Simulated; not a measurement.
Reactions of C2H5FSSi, SMILES `C=C(F)S[SiH3]`.

Isolated molecules relaxed with PBE0-D4/def2-TZVP; ΔE leaves out vibrations. CCSD(T)/CBS adds triple-zeta CCSD(T) − MP2 to the extrapolated MP2 energy (def2 sets, frozen cores). This one scheme is used for every species. For Ga, Ge outer-core shells are correlated without core-valence functions, which leaves a few kJ/mol of doubt a bond. Scalar relativity is left out up to krypton. One conformer a species, not always the lowest.

| reaction | MP2/CBS(def2) (kcal/mol) |
| --- | --- |
| `C=C(F)S[SiH3]` + `N=CO` → `C=C(F)C(=N)O` + `[SiH3]S` | -3.7 |
| `C=C(F)S[SiH3]` + `N[SiH2]CCl` → `N[SiH]([SiH3])CCl` + `C=C(F)S` | 17.4 |
| `C=C(F)S[SiH3]` + `OB(F)[SiH3]` → `OB(F)[SiH2][SiH3]` + `C=C(F)S` | 14.2 |
| `C=C(F)S[SiH3]` + H₂ → `C=CF` + `[SiH3]S` | -12.6 |
| `C=C(F)S[SiH3]` + CH₄ → `C=C(C)S[SiH3]` + H–F | -13.9 |
| `C=C(F)S[SiH3]` + `C[NH][GeH3]` → `C[N]([SiH3])[GeH3]` + `C=C(F)S` | 1.0 |
| `C=C(F)S[SiH3]` + `O[SiH]` → `[SiH]O[SiH3]` + `C=C(F)S` | -7.4 |
| `C=C(F)S[SiH3]` + `[OH][GaH][SH]` → `[SiH3][O][GaH][SH]` + `C=C(F)S` | -9.6 |
| `C=C(F)S[SiH3]` + `B[CH2][GeH3]` → `B[CH]([SiH3])[GeH3]` + `C=C(F)S` | 11.6 |

Problem. Give the CCSD(T)/CBS values in the same order. (Estimate.)

Solution. The calculation gave: -4.7, 15.3, 12.1, -14.8, -11.1, 0.9, -8.0, -10.2, 11.2 kcal/mol.

Largest T1 diagnostic: 0.016, for `O[SiH]`.

Wall times of runs on species here: PBE0-D4/def2-TZVP vibrational analysis (16 runs), 0.15 s to 9.5 min each. They ran on 2 to 4 threads of various AMD EPYC, Arm Neoverse and Intel Xeon processors (where recorded), plus one NVIDIA H100 GPU for one of the runs. Some shared hosts and GPUs; development build.
